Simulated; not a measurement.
Values are calculated unless marked as measured or tabulated.
No19+, 83 electrons, occupied as [Hg] 5f3. Code: a radial shooting solver on a logarithmic mesh with Libxc functionals. Model: scalar-relativistic Kohn-Sham, r2SCAN, spin-polarised, spherical densities, finite nucleus; open shells are filled with parallel spins first (spin-orbit coupling, left out, can overturn this in heavy ions); meta-GGA in the generalised Kohn-Sham scheme; Fermi nuclear charge, rms radius 5.9 fm (estimated from 0.836 A^(1/3) + 0.57 fm).

Normalised radial functions P(r) = r R(r), r in bohr:

```
   r/bohr * 5p down (the largest magnitude, 1.57, reaches the edge; | marks zero)
 0.001133                             *
 0.001717                             *
 0.002603                             |*
 0.003946                             |*
 0.005981                             | *
 0.009067                             |   *
  0.01374                             |     *
  0.02083                             |       *
  0.03158                             |       *
  0.04788                             | *
  0.07258                     *       |
     0.11                   *         |
   0.1668                             |     *
   0.2528                             |              *
   0.3832                     *       |
   0.5809  *                          |
   0.8806               *             |
    1.335                           * |
    2.024                             *
    3.068                             *
```

5p down: eigenvalue -713.54 eV, 3 radial nodes at r = 0.0519, 0.148, 0.344 bohr, <r> = 0.605 bohr, 90 % of the charge inside 0.852 bohr.

Run time: the run behind this needed 0.3 s (wall time) on one thread (processor not recorded).
